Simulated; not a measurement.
Species: Pr3+. Configuration: [Kr] 4d10 4f2 5s1.5 5p6 6p0.5 (fractional occupations, a model configuration). Method: scalar-relativistic Kohn-Sham, revPBE, spin-polarised, spherical densities, finite nucleus; open shells are filled with parallel spins first (spin-orbit coupling, left out, can overturn this in heavy ions); Fermi nuclear charge, rms radius 4.8919 fm; computed with a radial shooting solver on a logarithmic mesh with Libxc functionals.

Unscreened Slater integrals over Kohn-Sham orbitals (hartree). They are taken over the spin-up orbitals.

integral,value
"F0(6p,6p)",0.23368
"F2(6p,6p)",0.12900
"F0(6p,4f)",0.30488
"F2(6p,4f)",0.051953
"G2(6p,4f)",0.014063
"G4(6p,4f)",0.013011
"F0(6p,5p)",0.28970
"F2(6p,5p)",0.082833
"G0(6p,5p)",0.016027
"G2(6p,5p)",0.022340
"F0(6p,5s)",0.29430
"G1(6p,5s)",0.026104
"F0(4f,4f)",0.93476
"F2(4f,4f)",0.44048
"F4(4f,4f)",0.27549
"F6(4f,4f)",0.19793
"F0(4f,5p)",0.64056
"F2(4f,5p)",0.23940
"G2(4f,5p)",0.13373
"G4(4f,5p)",0.10275
"F0(4f,5s)",0.70477
"G3(4f,5s)",0.14915
"F0(5p,5p)",0.54508
"F2(5p,5p)",0.29618
"F0(5p,5s)",0.57746
"G1(5p,5s)",0.39001
"F0(5s,5s)",0.61854

Derived for the open shells (J is the average intra-shell exchange parameter used in DFT+U). 4f: F4/F2 = 0.625, F6/F2 = 0.449, J = (286 F2 + 195 F4 + 250 F6)/6435 = 0.03561 hartree. 6p: J = F2/5 = 0.02580 hartree.

Run time: the calculation behind this took 0.3 s on one thread (processor not recorded).
